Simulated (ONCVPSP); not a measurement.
PBE ONCV dataset for Hf, scalar-relativistic all-electron reference.

ONCVPSP 4.0.1 input, shortened (lines: element, Z, core and valence counts, functional; n l f; lmax; l rc ep ncon nbas qcut; lloc lpopt rc5 dvloc0; l nproj debl; icmod fcfact rcfact), PBE, scalar-relativistic:

```
  Hf 72.00    9    5        4      upf
    1    0    2.00
    2    0    2.00
    2    1    6.00
    3    0    2.00
    3    1    6.00
    3    2   10.00
    4    0    2.00
    4    1    6.00
    4    2   10.00
    4    3   14.00
    5    0    2.00
    5    1    6.00
    5    2    2.00
    6    0    2.00
    3
    0    2.00    0.00    4    9    7.10
    1    1.90    0.00    3    8    6.50
    2    3.15    0.00    4    9    5.80
    3    0.85    0.00    5    9   16.70
    3    5    0.85    0.00
    0    2    3.10
    1    1    3.40
    2    2    3.20
    3    0    2.40
    0    0.00    0.00
```

All-electron outer shells of the reference configuration (PBE, scalar-relativistic, ld1.x):

```
shell  level (eV)  outermost node (bohr)  outermost maximum (bohr)
   4d     -206.67                   0.23                      0.47
   5s      -67.02                   0.55                      1.01
   5p      -35.57                   0.60                      1.16
   4f      -16.83                      –                      0.45
   6s       -5.11                   1.37                      2.89
   5d       -2.69                   0.67                      1.69
```

(1) Estimate the cutoffs (Ha) at which the residual kinetic energy of the hardest occupied pseudo-wave falls to 1 and 0.1 mHa per electron.

(2) What does a ghost test show?

(3) Which valence shell sets the plane-wave cutoff?

Results:

(1) 422 Ha and 482 Ha.

(2) Ghosts flagged at negative energy: s at -590.2 eV, p at -391.0 eV, d at -217.7 eV; no localised positive-energy state flagged. A true bound ghost makes a file unfit for plane-wave use.

(3) 4f: 422 Ha for 1 mHa per electron, against 15 Ha for 5s.

Its largest configuration-test error is +47 meV (4f14 5s2 5p6 5d2 6s1 6p1). 1 of 4 tests not solved or not reliable.

Time and hardware: the ONCVPSP run behind this needed 4.2 s on one thread (processor not recorded).
